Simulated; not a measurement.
`C[Si](F)(Cl)C#N` → `F[Si]Cl` + `CC#N` at 700 K and 1 bar (silylene formation by 1,1-elimination).

Computed with an electronic-structure code on PBE0-D4/def2-TZVP structures; ΔE is electronic, products minus reactants. CBS: MP2 limit from def2 TZ/QZ plus the TZ coupled-cluster correction, frozen cores. This one scheme is used for every species.

```json
{"species": "`C[Si](F)(Cl)C#N`", "CCSD(T)/CBS energy (Eh)": "-981.39630", "H − E (kJ/mol)": "210.9", "S (J/(mol·K))": "478.8"}
{"species": "`F[Si]Cl`", "CCSD(T)/CBS energy (Eh)": "-848.72390", "H − E (kJ/mol)": "42.9", "S (J/(mol·K))": "319.9"}
{"species": "`CC#N`", "CCSD(T)/CBS energy (Eh)": "-132.59492", "H − E (kJ/mol)": "158.4", "S (J/(mol·K))": "298.4"}
```

H − E and S are ideal-gas, rigid-rotor, harmonic terms from PBE0-D4/def2-TZVP, for one conformer and one mirror image of each species. 1 Eh = 2625.50 kJ/mol, R = 8.31446 J/(mol·K).

Question: By hand: ΔE, ΔH, ΔS and ΔG.

Answer: ΔE = (-848.72390) + (-132.59492) − (-981.39630) = 0.07748 Eh = 203.4 kJ/mol. Δ(H − E) = 42.9 + 158.4 − 210.9 = -9.6, so ΔH = 193.8 kJ/mol. ΔS = 319.9 + 298.4 − 478.8 = 139.5 J/(mol·K). ΔG = 193.8 − 700 × (139.5)/1000 = 96.2 kJ/mol.

Question: By hand: the equilibrium constant, and the temperature at which ΔG would vanish if ΔH and ΔS stayed fixed.

Answer: log₁₀ K = −ΔG/(RT ln 10) = -7.2. ΔG = 0 at ΔH/ΔS = 1389 K.

The number of gas molecules changes by +1, which sets the sign of ΔS. A doubt of 5 kJ/mol in ΔE shifts log₁₀ K by 0.4 here. Other conformers and mirror images would add mixing entropy, several J/(mol·K) or more a flexible species. These are equilibria of isolated gas molecules and say nothing of rates. Largest T1 diagnostic: 0.014 (customary marks: 0.02 for closed shells, 0.045 for open ones).

Wall times of runs on species here (3 to 9 atoms): PBE0-D4/def2-TZVP relaxation (3 runs), 2.1 to 25 s each on 2 to 4 threads, plus one NVIDIA H100 GPU for one of the runs; PBE0-D4/def2-TZVP vibrational analysis (3 runs), 9.5 s to 1.8 min each on 2 to 4 threads, plus one NVIDIA H100 GPU for one of the runs. They ran on AMD EPYC 7R13 or Intel Xeon Platinum 8488C. The hosts and some GPUs were shared, so the times are rough. The program was a development build.
